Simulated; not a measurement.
These are the eigenvalues of the occupied orbitals of an atom or ion with whole-number occupations (hartree). Method: non-relativistic Kohn-Sham, LDA (Slater exchange, Perdew-Wang correlation), spin-unpolarised, spherical densities, point nucleus; computed with a radial shooting solver on a logarithmic mesh with Libxc functionals.

orbital  eigenvalue
1s        -4111.872
2s        -786.4012
2p        -764.6378
3s        -259.5108
3p        -249.0009
3d        -229.4316
4s        -116.6383
4p        -111.7359
4d        -102.8083
4f        -91.32724

Which element is it, and in what charge state? The configuration may be excited.

Answer. Z = 96, curium, charge +48: Cm48+ in [Kr] 4d10 4f2. The list shows which subshells hold electrons but not how many an open one holds; the 1s level, -4111.9 hartree, gives Z - s = 90.7 by -(Z - s)^2/2, which with screening narrows Z to a few neighbours, and the depths of the outer levels then fix element, charge and occupations together.

Timing: the run behind this took 0.09 s (wall time) on one thread (processor not recorded).
